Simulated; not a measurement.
Values are calculated unless marked as measured or tabulated.
All-electron atom: Fm4+ in [Xe] 4f14 5d10 5f10 6s1 6p6 6d1 (not the ground configuration).

Code: a radial shooting solver on a logarithmic mesh with Libxc functionals. Model: scalar-relativistic Kohn-Sham, PBE, spin-unpolarised, spherical densities, point nucleus.

Energy parts (eV):
total: -944990.17
kinetic: 1161466.66
electron-nucleus: -2433745.02
Hartree: 342224.00
exchange-correlation: -14935.82

Orbitals (lengths in bohr, moments of r in powers of bohr):
orbital,occ.,eigenvalue (eV),<r^4>,<1/r>,<r>
1s,2,-143048.1,1.227e-07,145.0,0.01196
2s,2,-27682.99,0.00001610,34.17,0.05020
2p,6,-22197.84,0.00001625,26.91,0.04811
3s,2,-7209.163,0.0005670,12.46,0.1299
3p,6,-5717.429,0.0007310,10.45,0.1364
3d,10,-4600.481,0.0005720,9.592,0.1247
4s,2,-1961.512,0.01099,5.454,0.2790
4p,6,-1476.754,0.01610,4.666,0.3047
4d,10,-1051.168,0.01976,4.208,0.3149
4f,14,-620.8129,0.02006,3.870,0.3046
5s,2,-491.4062,0.1781,2.524,0.5657
5p,6,-336.0042,0.3033,2.139,0.6421
5d,10,-189.8427,0.5716,1.803,0.7389
5f,10,-55.5779,2.673,1.299,1.008
6s,1,-109.0015,3.793,1.099,1.213
6p,6,-70.4007,8.816,0.8710,1.487
6d,1,-37.0512,34.21,0.6149,2.054

The highest occupied level is 6d at -37.051 eV. The density falls to 0.001 e/bohr^3 at r = 3.38 bohr.

Time and hardware: the run behind this needed 0.27 s (wall time) on one thread (processor not recorded).
